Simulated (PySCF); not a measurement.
## TDDFT excited states: C3H6F3NSi2

C₃H₆F₃NSi₂.
Bonds: C1–C2 (triple), C2–C3, C3–N4, N4–Si5, Si5–Si6, Si6–F7, Si6–F8, Si6–F9. Hydrogens: H10 on C1; H11, H12 on C3; H13 on N4; H14, H15 on Si5.

Computed, not measured: PySCF, TDDFT PBE0/def2-SVPD, vertical, gas phase, core orbitals frozen in the response. The structure is a single GFN2-xTB conformer in the gas phase; no vibrational or solvent corrections. Torsions of this conformer, `[CH:1]#[C:2][CH2:3][NH:4][SiH2:5][Si:6]([F:7])([F:8])[F:9]`: C2–C3–N4–Si5 86°, C3–N4–Si5–Si6 177°, N4–Si5–Si6–F7 21°.

```csv
state,E (eV),E (hartree),f,"main configurations (H = HOMO, L = LUMO)"
S1,5.16,0.1895,0.0046,H→L (97%)
S2,5.93,0.2179,0.025,H→L+1 (96%)
S3,6.13,0.2251,0.0047,H-1→L (86%)
S4,6.49,0.2384,0.037,H-2→L (87%)
S5,6.72,0.2470,0.0011,"H-1→L+1 (26%), H→L+2 (12%), H-1→L+4 (12%)"
S6,6.80,0.2500,0.0033,"H→L+2 (68%), H→L+3 (8%)"
S7,6.87,0.2526,0.0006,"H→L+5 (31%), H-1→L+1 (30%), H-2→L+5 (12%)"
S8,6.97,0.2563,0.0056,"H→L+4 (27%), H→L+3 (22%), H-1→L+5 (14%)"
```

Triplets (Tamm–Dancoff): T1 4.86 eV, H→L (93%); T2 5.37 eV, H-1→L+5 (19%), H-2→L+4 (18%), H-2→L (10%); T3 5.59 eV, H→L+1 (88%).

The lowest singlet comes at 240 nm (498 kJ/mol) in the ultraviolet; it is very weak; its leading configuration is HOMO→LUMO (97%). The strongest level in the table is S4 at 6.49 eV (191 nm, f = 0.037). Löwdin shares by element: HOMO nitrogen 51%, carbon 19% or more, silicon 10% or more (atoms not listed hold the other 20%); LUMO silicon 57%, hydrogen 7% or more, fluorine 7% or more (atoms not listed hold the other 29%). The listed states span 1.82 eV, and the widest gap between neighbours is 0.77 eV (S1 to S2). Orbital energies (eV): HOMO-3 -9.91, HOMO-2 -8.64, HOMO-1 -8.33, HOMO -7.70, LUMO -1.23, LUMO+1 -0.59, LUMO+2 0.32. Of the 8 states listed, 2 reach f = 0.01 and none stays under 0.0005. No computed singlet lies in the visible range (380 to 750 nm); the lowest, at 240 nm, stands 1.89 eV above its violet end (3.26 eV). Only the lowest 8 singlets were computed, as vertical energies without vibronic structure.

The run took 1.7 min wall on one thread of an Arm Neoverse N1, on a shared host, and the process peaked at 0.96 GiB of memory.
